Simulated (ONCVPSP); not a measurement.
Pseudopotential generation for mendelevium (Md): ONCV, PBE, scalar-relativistic.

```
Element                 : Md
Generator               : ONCVPSP 4.0.1
Type                    : optimised norm-conserving Vanderbilt (ONCV)
Functional              : PBE
Relativity              : scalar-relativistic
Frozen core             : [Xe] 4f14 5d10
Valence charge          : 23
Reference configuration : 5f13 6s2 6p6 6d1 7s1
Partial waves           : 6s+7s: rc 1.75 bohr, ncon 4, nbas 7, qcut 6.1 1/bohr, 2 projectors; 6p: rc 2.05 bohr, ncon 3, nbas 7, qcut 8.5 1/bohr, 2 projectors, debl 0.5 Ha; 6d: rc 3.55 bohr, ncon 4, nbas 9, qcut 5 1/bohr, 2 projectors, debl 2.8 Ha; 5f: rc 1.55 bohr, ncon 3, nbas 7, qcut 11.3 1/bohr, 1 projector
Local potential         : polynomial inside 1.55 bohr (lpopt 3, dvloc0 2 Ha)
Core correction         : Teter function, fcfact 5.5, rcfact 1.4
```

In the p channel the program set the typed energies aside and used -0.939, 0.250 Ha.

All-electron outer shells of the reference configuration (PBE, scalar-relativistic, ld1.x):

```
shell  level (eV)  outermost node (bohr)  outermost maximum (bohr)
   5d     -141.80                   0.37                      0.67
   6s      -62.28                   0.65                      1.12
   6p      -25.55                   0.75                      1.38
   5f       -5.67                   0.36                      0.81
   7s       -4.39                   1.47                      3.15
   6d       -0.68                   0.89                      2.45
```

Q: Does the generator finish with these settings?

A: Yes, a potential is produced and its reference levels are reproduced.

Q: Estimate the cutoffs (Ha) at which the residual kinetic energy of the hardest occupied pseudo-wave falls to 1 and 0.1 mHa per electron.

A: 51 Ha and 56 Ha.

Q: Does the potential have ghost states?

A: No bound ghost flagged; no localised positive-energy state flagged.

Q: Which valence shell sets the plane-wave cutoff?

A: 5f: 51 Ha for 1 mHa per electron, against 21 Ha for 6p.

Its largest configuration-test error is +3.7 meV (5f13 6s2 6p6 6d0 7s2). 2 of 4 tests not solved or not reliable.

The ONCVPSP run behind this took 4.7 s (wall time) on one thread (processor not recorded).
